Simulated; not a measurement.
The first iterations of a band of C2H4AlCl (8 atoms, charge 0, multiplicity 1).

These are results of RKS PBE/6-31G, not measurements.

- movable images: 7
- climbing image: yes
- spring: 5.0 eV/Å²
- optimiser: quadratic models (default)
- start path: through a guess of the saddle point
- force threshold: 0.05 eV/Å
- iteration limit: 60
- end points: relaxed

First end point:

```xyz
8
Properties=species:S:1:pos:R:3
C -0.372 1.337 -0.319
C 0.457 0.498 0.350
Al 0.316 -1.449 0.242
Cl -1.308 -2.216 -1.062
H -1.177 0.967 -0.966
H -0.284 2.430 -0.251
H 1.244 0.937 0.982
H 1.217 -2.561 0.969
```

Last end point:

```xyz
8
Properties=species:S:1:pos:R:3
C -0.372 1.339 -0.319
C 0.456 0.497 0.349
Al 0.315 -1.450 0.241
Cl -1.308 -2.220 -1.062
H -0.281 2.431 -0.250
H -1.179 0.972 -0.966
H 1.244 0.934 0.980
H 1.217 -2.560 0.970
```

| iteration | highest image above the first end (eV) | largest band force component (eV/Å) |
| --- | --- | --- |
| 1 | 4.805 | 18.968 |
| 2 | 2.871 | 2.850 |
| 3 | 2.464 | 1.433 |
| 4 | 2.267 | 0.717 |
| 5 | 2.267 | 1.360 |
| 6 | 2.386 | 1.577 |
| 7 | 2.974 | 1.663 |
| 8 | 2.901 | 1.288 |
| 9 | 2.975 | 1.066 |
| 10 | 2.859 | 1.667 |

Does the band converge within its limit, and where does its top end?

It converged. It ended after 31 iterations with the highest image 2.893 eV above the first end. Neighbouring images differ by up to 1.5 eV, so the band resolves the path poorly. A vibrational analysis at the climbing image gives one clearly imaginary mode, 2416i cm⁻¹: a first-order saddle point. Limits of this set-up: no polarisation functions.

The run took 6.4 min on 1 thread of Arm Neoverse V2, with other jobs on the host, peak memory 0.22 GiB.
